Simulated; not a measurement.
The gradient vanishes at this geometry of Ga(Me)2(NH2) (point group C1).

```xyz
12

Ga     0.0921    -0.0206     0.0835
C     -1.3093    -1.3858    -0.1394
H     -0.8670    -2.3528    -0.3906
H     -2.0187    -1.1195    -0.9242
H     -1.8660    -1.5148     0.7923
C      0.2115     1.7076    -0.8500
H      0.2762     1.5558    -1.9306
H      1.0831     2.2817    -0.5316
H     -0.6827     2.3077    -0.6631
N      1.4133    -0.4032     1.2840
H      2.1805     0.2128     1.4937
H      1.4661    -1.2530     1.8196
```
Charge 0, spin multiplicity 1.

Minimum or saddle, according to PBE0/def2-TZVP, unrestricted?

First-order saddle, 55i cm⁻¹. Vibrational wavenumbers (cm⁻¹): 55i, 51, 144, 155, 168, 282, 422, 543, 594, 647, 664, 688 (the lowest ones). The lowest imaginary mode moves mainly H5, H3, H4. Stepping along it and relaxing lowers the energy by 0.12 kcal/mol: the bonds are kept, in a shape that is trigonal planar (that point against this one: another conformation, H–C–Ga–N torsions 0/1/119/120/121/122° against 1/55/64/120/121/176°), and the point group is then C2v (minimum). At this point <S²> = 0.00.
